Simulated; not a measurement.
The numbers below are computed, except where a source is named.
Q: The mean radii <r> (bohr) of the occupied orbitals of an atom or ion are listed with their occupations. Level of theory: non-relativistic Kohn-Sham, PBE, spin-unpolarised, spherical densities, point nucleus (a radial shooting solver on a logarithmic mesh with Libxc functionals).

orbital  occ.      <r>
1s          2  0.01680
2s          2  0.07040
2p          6  0.05938
3s          2   0.1756
3p          6   0.1666
3d         10   0.1445
4s          2   0.3765
4p          6   0.3765
4d         10   0.3740
4f         14   0.3638
5s          2   0.7862
5p          6   0.8227
5d         10   0.9249
6s          2    1.744
6p          6    1.947
5f          1    1.418
7s          1    3.993

Name the element and its charge.

A: Z = 90, thorium, charge +2: Th2+ in [Rn] 5f1 7s1. The 1s radius gives Z: for a bare nucleus <r> = 1.5/Z, 0.01667 bohr for Z = 90, and screening makes it slightly larger (0.01680 here). The occupations add up to 88, and the charge is Z minus that.

Time and hardware: the run behind this needed 0.2 s of wall time on one thread (processor not recorded).
